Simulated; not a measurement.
Consider the formal hydrolysis of a C–Se bond: `[SeH]C1CCS1` + H₂O → `OC1CCS1` + H₂Se.

Calculated with an electronic-structure code (gas phase, PBE0-D4/def2-TZVP geometries, no zero-point term in ΔE). CCSD(T)/CBS is the MP2 limit (def2-TZVPP, def2-QZVPP) plus CCSD(T) − MP2 in def2-TZVPP, frozen cores. This one scheme is used for every species. DFT in def2-TZVPP. B3LYP here is the variant with VWN-RPA as its local correlation; programs differ in this. For Se outer-core shells are correlated without core-valence functions, which leaves a few kJ/mol of doubt a bond. Scalar relativity is left out up to krypton. One conformer a species, not always the lowest.

`[SeH]C1CCS1`:

Cartesian coordinates in Å:
```
Se -0.223 1.346 -1.892
C -0.041 0.953 0.021
C 0.582 -0.405 0.362
C -0.742 -1.161 0.506
S -1.651 0.419 0.680
H 1.199 1.672 -2.103
H 0.383 1.824 0.513
H 1.091 -0.339 1.326
H 1.278 -0.801 -0.380
H -0.830 -1.821 1.367
H -1.047 -1.687 -0.399
```

H₂O:

Z-matrix (Å, degrees):
```
O
H 1 0.960
H 1 0.960 2 105.1
```

`OC1CCS1`:

Z-matrix (Å, degrees):
```
C
C 1 1.527
O 1 1.395 2 109.8
S 1 1.846 2 90.7 3 117.2
H 1 1.094 2 116.4 3 -127.7
C 2 1.532 1 96.9 3 -100.5
H 2 1.091 1 110.7 3 143.7
H 2 1.092 1 112.8 3 21.2
H 3 0.961 1 109.0 2 168.4
H 6 1.089 2 116.0 1 -133.8
H 6 1.090 2 113.9 1 97.4
```

H₂Se:

Cartesian coordinates in Å:
```
Se -0.439 -0.396 0.344
H -0.248 1.052 0.215
H 0.687 -0.656 -0.559
```

| level | ΔE (kJ/mol) |
| --- | --- |
| ωB97M-V | 19.3 |
| B3LYP | 10.8 |

Task: What does CCSD(T)/CBS give? (Estimate.)

Result: Computed: +31.7 kJ/mol. The listed levels differ from it by -12.4, -20.9 kJ/mol.

Largest T1 diagnostic among the species: 0.011.

The D4 term adds +9.8 kJ/mol with B3LYP and +5.2 kJ/mol with PBE0; it sums over pairs of atoms, weighted by their polarisabilities, and B3LYP, whose exchange is more repulsive, gets the larger term. In def2-TZVPP, CCSD(T) changes the Hartree–Fock value by +21.2 kJ/mol (the triples alone add +2.8 kJ/mol) and MP2 changes it by +34.3 kJ/mol.

CCSD(T)/CBS has its own doubt, a few kJ/mol and more with outer-core shells, so smaller differences from it don't rank the levels.

Wall times of runs on species here (3 to 11 atoms): PBE0-D4/def2-TZVPP single point (4 runs), 0.2 to 2.9 s each on 2 to 4 threads; B97M-V/def2-TZVPP single point (3 runs), 0.55 to 6 s each on 2 to 4 threads; PBE0-D4/def2-TZVP vibrational analysis (3 runs), 0.8 s to 2 min each on 2 to 4 threads; wB97M-V/def2-TZVPP single point (4 runs), 0.55 to 11 s each on 2 to 4 threads; MP2/def2-QZVPP single point (2 runs), 19 to 24 s each on 4 threads; CCSD(T)/def2-TZVPP single point (4 runs), 0.3 s to 2.5 min each on 2 to 4 threads. They ran on various AMD EPYC, Arm Neoverse and Intel Xeon processors (where recorded). Some hosts were shared, and the program was a development build.
